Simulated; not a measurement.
The nuclear charge of the radium ion Ra2+ is varied continuously with 86 electrons held in [Rn]. All-electron calculation, Dirac Kohn-Sham, LDA (Slater exchange, Perdew-Wang correlation), spin-unpolarised, spherical densities, point nucleus. Program: a radial shooting solver on a logarithmic mesh with Libxc functionals. By the Hellmann-Feynman theorem dE/dZ = E(electron-nucleus)/Z, the electronic potential at the nucleus.

| Z | E (hartree) | E(electron-nucleus)/Z (hartree) | HOMO | e(HOMO) (eV) | <r> HOMO (bohr) |
|---|---|---|---|---|---|
| 87.5 | -24674.6581 | -720.796 | 6p3/2 | -21.643 | 2.220 |
| 87.75 | -24855.2924 | -724.280 | 6p3/2 | -24.421 | 2.174 |
| 88 | -25036.7992 | -727.776 | 6p3/2 | -27.282 | 2.132 |
| 88.25 | -25219.1813 | -731.283 | 6p3/2 | -30.226 | 2.091 |
| 88.5 | -25402.4417 | -734.802 | 6p3/2 | -33.249 | 2.054 |
| 88.75 | -25586.5835 | -738.334 | 6p3/2 | -36.350 | 2.018 |
| 89 | -25771.6098 | -741.878 | 6p3/2 | -39.527 | 1.984 |

The central difference of E at Z = 88 is -727.778 hartree, to compare with the third column; the second derivative is -14 hartree.

Time and hardware: 7 timed runs behind this needed 0.19 to 0.2 s of wall time each (median 0.2 s), on one thread (processor not recorded).
